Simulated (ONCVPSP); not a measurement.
# Configuration tests for germanium (ONCV)

```
Element                 : germanium (Ge)
Generator               : ONCVPSP 4.0.1
Type                    : optimised norm-conserving Vanderbilt (ONCV)
Functional              : PBEsol
Relativity              : scalar-relativistic
Frozen core             : [Ar]
Valence charge          : 14
Reference configuration : 3d10 4s2 4p2
Partial waves           : 4s: rc 1.85 bohr, ncon 4, nbas 7, qcut 4.5 1/bohr, 3 projectors, debl 3.1 Ha; 4p: rc 1.60 bohr, ncon 3, nbas 7, qcut 4.2 1/bohr, 2 projectors, debl 3.7 Ha; 3d: rc 0.95 bohr, ncon 4, nbas 7, qcut 15.6 1/bohr, local
Local potential         : the d channel
Core correction         : Teter function, parameters optimised by the program
```

Energies are relative to the spin-unpolarised reference configuration 3d10 4s2 4p2; without spin polarisation the order of configurations can differ from experiment. Not all tests gave a result: 1 of 4 tests not solved or not reliable.

```json
{"valence configuration": "3d10 4s2 4p1", "charge": "+1", "ΔE all-electron (eV)": "7.453", "error AE − PS (meV)": "-2.1"}
{"valence configuration": "3d10 4s2 4p0", "charge": "+2", "ΔE all-electron (eV)": "22.902", "error AE − PS (meV)": "-9.2"}
{"valence configuration": "3d10 4s1 4p0", "charge": "+3", "ΔE all-electron (eV)": "57.691", "error AE − PS (meV)": "-22"}
```

Note: ghosts flagged at negative energy: s at -231.7 eV, p at -49.9 eV; GHOST(+) flagged for s at 301.8 eV. A true bound ghost makes a file unfit for plane-wave use.

Timing: the ONCVPSP run behind this took 5.1 s on one thread (processor not recorded).
